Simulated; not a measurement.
The numbers below are computed, except where a source is named.
Pu3+, configuration [Rn] 5f4.75 7p0.25 (fractional occupations, a model configuration). Level of theory: Dirac Kohn-Sham, PBE, spin-unpolarised, spherical densities, finite nucleus; open shells are shared between the two j in proportion to 2j + 1; Fermi nuclear charge, rms radius 5.8948 fm (a radial shooting solver on a logarithmic mesh with Libxc functionals).

Normalised radial functions P(r) = r R(r) (large component), r in bohr:

r,7p1/2
0.0007383,0.0039
0.001193,0.0060
0.001928,0.0094
0.003091,0.0150
0.004996,0.0244
0.008073,0.0394
0.01305,0.0593
0.02108,0.0751
0.03407,0.0592
0.05507,-0.0186
0.08828,-0.1021
0.1427,-0.0184
0.2306,0.1449
0.3726,-0.0543
0.6022,-0.1818
0.9732,0.2422
1.573,0.1922
2.521,-0.4541
4.075,-0.5619
6.585,-0.1429
10.64,-0.0049

7p1/2: eigenvalue -18.510 eV, 5 radial nodes at r = 0.0504, 0.149, 0.345, 0.761, 1.83 bohr, <r> = 3.65 bohr, 90 % of the charge inside 5.15 bohr.

Timing: the run behind this took 0.21 s of wall time on one thread (processor not recorded).
